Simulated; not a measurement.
Trial structure: GeF3Cl, start shape: square planar, trans Cl/F, F/F.

```xyz
5

Ge     0.0000     0.0932     0.0000
F      1.8322     0.0932     0.0000
F      0.0000     1.9254     0.0000
F     -1.8322     0.0932     0.0000
Cl     0.0000    -2.2049     0.0000
```
Charge 0, spin multiplicity 1.

### Question
Describe the outcome of relaxing it with PBE0-D3(BJ)/def2-TZVP, restricted.

### Answer
After 6 energy evaluations the energy has fallen by 0.70 eV and the intended bonds are there, in a shape that is square planar, trans Cl/F, F/F. The end point (C2v): first-order saddle, 165i cm⁻¹. The lowest imaginary mode moves mainly F3, F2, F4. The symmetry of the start probably held the run here.
Displaced along the imaginary mode, the structure relaxes by a further 2.00 eV and now the bonds are those of the previous point, in a shape that is tetrahedral (now against before: Cl–Ge 2.09 against 2.13 Å; sorted bond angles differing by up to 70°). The end point (C3v): minimum.

Final distances Ge1–F2 1.698 Å, Ge1–F3 1.698 Å, Ge1–F4 1.698 Å, Ge1–Cl5 2.086 Å; angles at Ge1 108, 108, 108, 111, 111, 111°.

Bonds are judged by distance (1.2 times the sum of covalent radii, 1.32 for bridging hydrogen, 1.5 where pieces are held stiffly; atoms across a flat four-ring of two O, N, S or halogen bridges, and doubly bridged s-block atoms, are not joined).

The first relaxation and Hessian took roughly 90 core-seconds.
